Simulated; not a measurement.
The numbers below are computed, except where a source is named.
All-electron atom: Bk2.5+ in [Xe] 4f14 5d10 5f(up 4.5, down 4.5) 6p6 6s(up 0.75, down 0.75) (fractional occupations, a model configuration). Code: a radial shooting solver on a logarithmic mesh with Libxc functionals. Model: scalar-relativistic Kohn-Sham, PBEsol, spin-polarised, spherical densities, finite nucleus; Fermi nuclear charge, rms radius 5.82 fm (estimated from 0.836 A^(1/3) + 0.57 fm).

Unscreened Slater integrals over Kohn-Sham orbitals (hartree). They are taken over the spin-up orbitals.

integral,value
"F0(5f,5f)",0.76566
"F2(5f,5f)",0.37608
"F4(5f,5f)",0.24405
"F6(5f,5f)",0.17863
"F0(5f,6p)",0.61391
"F2(5f,6p)",0.27226
"G2(5f,6p)",0.18267
"G4(5f,6p)",0.13394
"F0(5f,6s)",0.70997
"G3(5f,6s)",0.22469
"F0(6p,6p)",0.54629
"F2(6p,6p)",0.29907
"F0(6p,6s)",0.59908
"G1(6p,6s)",0.36854
"F0(6s,6s)",0.67933

Derived for the open shells (J is the average intra-shell exchange parameter used in DFT+U). 5f: F4/F2 = 0.649, F6/F2 = 0.475, J = (286 F2 + 195 F4 + 250 F6)/6435 = 0.03105 hartree.

The calculation behind this needed 0.43 s on one thread (processor not recorded).
